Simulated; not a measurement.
All-electron atom: Ra+ in [Hg] 6p5 7s1 7p1 (not the ground configuration).

All-electron calculation, scalar-relativistic Kohn-Sham, RPBE, spin-polarised, spherical densities, finite nucleus; open shells are filled with parallel spins first (spin-orbit coupling, left out, can overturn this in heavy ions); Fermi nuclear charge, rms radius 5.7211 fm. Program: a radial shooting solver on a logarithmic mesh with Libxc functionals.

Energy parts (eV):
part                       energy
total                  -679270.70
kinetic                 784458.98
electron-nucleus      -1706709.51
Hartree                 254855.20
exchange-correlation    -11875.38

Orbitals (lengths in bohr, moments of r in powers of bohr; <r^-3> diverges for s and p1/2):
| orbital | occ. | eigenvalue (eV) | <r^-3> |
|---|---|---|---|
| 1s up | 1 | -104134.7 | - |
| 1s down | 1 | -104134.6 | - |
| 2s up | 1 | -19149.46 | - |
| 2s down | 1 | -19149.43 | - |
| 2p up | 3 | -16144.85 | 39400 |
| 2p down | 3 | -16144.82 | 39400 |
| 3s up | 1 | -4758.976 | - |
| 3s down | 1 | -4758.949 | - |
| 3p up | 3 | -3914.384 | 9393 |
| 3p down | 3 | -3914.354 | 9393 |
| 3d up | 5 | -3129.185 | 1084 |
| 3d down | 5 | -3129.157 | 1084 |
| 4s up | 1 | -1176.138 | - |
| 4s down | 1 | -1176.095 | - |
| 4p up | 3 | -899.6437 | 2406 |
| 4p down | 3 | -899.5968 | 2406 |
| 4d up | 5 | -603.6967 | 250.5 |
| 4d down | 5 | -603.6438 | 250.5 |
| 4f up | 7 | -283.8411 | 54.33 |
| 4f down | 7 | -283.7841 | 54.33 |
| 5s up | 1 | -253.4213 | - |
| 5s down | 1 | -253.3068 | - |
| 5p up | 3 | -170.8883 | 526.1 |
| 5p down | 3 | -170.7785 | 526.1 |
| 5d up | 5 | -80.4296 | 42.33 |
| 5d down | 5 | -80.2334 | 42.48 |
| 6s up | 1 | -45.6750 | - |
| 6s down | 1 | -44.8244 | - |
| 6p up | 3 | -26.6931 | 80.68 |
| 6p down | 2 | -25.6998 | 81.32 |
| 6d up | 0 | -9.0582 | 3.458 |
| 6d down | 0 | -8.0297 | 3.497 |
| 7s up | 1 | -10.0541 | - |
| 7s down | 0 | -8.9884 | - |
| 7p up | 1 | -6.4294 | 11.72 |

The highest occupied level is 7p up at -6.429 eV. The configuration is held as typed, so some empty levels lie below it. The electron density at the nucleus is 4.852e+06 e/bohr^3 (large components only). Spin moment in Bohr magnetons: 3. The spin density at the nucleus is 115.6 e/bohr^3 (1s -0.7, 2s 0.5, 3s 0.4, 4s 0.2, 5s 1.2, 6s -11.0, 7s 125.1).

Time and hardware: the calculation behind this took 0.45 s on one thread (processor not recorded).
